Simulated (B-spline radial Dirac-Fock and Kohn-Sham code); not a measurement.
Magnetic form factor of the 4d shell of Cf⁵⁶⁺

System: the Cf⁵⁶⁺ ion, configuration 1s2 2s2 2p6 3s2 3p6 3d10 4s2 4p6 4d6.

The run's input, task.json:

```json
{"items": [{
  "Z": 98,
  "q": 56,
  "cfg": [[1, 0, 2], [2, 0, 2], [2, 1, 6], [3, 0, 2], [3, 1, 6], [3, 2, 10], [4, 0, 2], [4, 1, 6], [4, 2, 6]],
  "A": 251,
  "rrms": 5.8435,
  "do": ["scatter"],
  "s": [0.0, 0.05, 0.1, 0.15, 0.2, 0.25, 0.3, 0.35, 0.4, 0.45, 0.5, 0.6, 0.7, 0.8, 0.9, 1.0, 1.1, 1.2, 1.4, 1.6, 1.8, 2.0, 2.5, 3.0, 3.5, 4.0, 5.0, 6.0],
  "pz": [0, 0.1, 0.2, 0.3, 0.4, 0.5, 0.6, 0.8, 1.0, 1.2, 1.4, 1.6, 1.8, 2.0, 2.5, 3.0, 4.0, 5.0, 7.0, 10.0, 15.0, 20.0, 30.0, 40.0, 60.0, 100.0],
  "hv_scatter": [2000, 5000, 8047.8, 10000, 17479.3, 20000, 30000, 1000000]
}]}
```

Run with: `python xray_run.py task.json out`

The computed values come from a radial B-spline solver: Dirac-Fock orbitals of the configuration average with a finite nucleus. ⟨j_K⟩ is the integral of the 4d radial density with the spherical Bessel function j_K(4πsr), s = sin θ/λ.

```tsv
s (Å⁻¹)	⟨j0⟩	⟨j2⟩	⟨j4⟩
0	1.0000	0.0000	0.0000
0.05	0.9983	0.0007	0.0000
0.1	0.9932	0.0027	0.0000
0.15	0.9847	0.0061	0.0000
0.2	0.9730	0.0107	0.0000
0.25	0.9581	0.0166	0.0001
0.3	0.9401	0.0237	0.0002
0.35	0.9193	0.0318	0.0004
0.4	0.8958	0.0408	0.0006
0.45	0.8697	0.0508	0.0010
0.5	0.8414	0.0614	0.0015
0.6	0.7788	0.0844	0.0030
0.7	0.7101	0.1086	0.0052
0.8	0.6373	0.1331	0.0085
0.9	0.5625	0.1567	0.0128
1	0.4878	0.1785	0.0183
1.1	0.4150	0.1975	0.0249
1.2	0.3458	0.2131	0.0326
1.4	0.2229	0.2324	0.0506
1.6	0.1262	0.2349	0.0706
```

Radial moments of the shell: ⟨r²⟩ = 0.09271, ⟨r⁴⟩ = 0.01254, ⟨r⁶⟩ = 0.002220 in powers of bohr.
